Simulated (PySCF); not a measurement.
# Substituent effects on chemical shifts

Parent skeleton `[CH2:1]1[CH2:2][SiH2:3][NH:4][SiH2:5]1`; one hydrogen on atom 3 is replaced by X. Hydrogens on one atom are averaged.

Theoretical values (PySCF 2.14): GIAO PBE0/pcSseg-1 shieldings, geometry: PBE0-D3(BJ)/def2-SVP. No solvent, one conformer, relativity neglected, averaged over atoms made equivalent by symmetry, fast rotation or ring inversion.

Shifts are taken against calculated references (same method and geometry level): 13C (184.41 ppm) and 29Si (351.99 ppm) and 1H (31.27 ppm) vs TMS; NH3 for 15N (265.67 ppm).

Parent (X = H): C1 6.0, C2 6.0, Si3 -18.6, N4 8.2, Si5 -18.6, H(C1) 1.03, H(C2) 1.03, H(Si3) 4.87, H(Si5) 4.87 ppm. Effects are Δδ = δ(X) − δ(H), positive for deshielding.

(1) Give Δδ (ppm) for X = COCH3, NHCOCH3, CF=CF2.

(2) Which position responds most, and to which substituents?

Answers

(1) 
```
      X                        SMILES    C1    C2   Si3     N4   Si5  H(C1)  H(C2)  H(Si3)  H(Si5)
  COCH3      CC(=O)[Si@@H]1CC[SiH2]N1  +0.5  +0.9  -6.3  +12.6  +2.8  -0.03  -0.13   -0.31   +0.10
NHCOCH3     CC(=O)N[Si@@H]1CC[SiH2]N1  -0.2  +1.0  +4.3  +23.5  -5.3  -0.06  -0.35   +0.40   -0.03
 CF=CF2  FC(F)=C(F)[Si@@H]1CC[SiH2]N1  +0.0  -1.6  +2.6  +10.3  +0.4  +0.04  +0.12   +0.23   +0.04
```

(2) N4: from +10.3 ppm with CF=CF2 to +23.5 ppm with NHCOCH3.

Experimental scales use liquid or dissolved standards, which lie at an offset from isolated NH3 (liquid NH3: subtract about 20 ppm).

Run times: 4 timed runs behind this (PBE0/pcSseg-1 NMR shielding; inputs of 14 to 21 atoms) needed 16 s to 1.8 min of wall time each, on one thread of Arm Neoverse N1 or Arm Neoverse V1 (where recorded). Some hosts were shared with other jobs, which can slow a run.
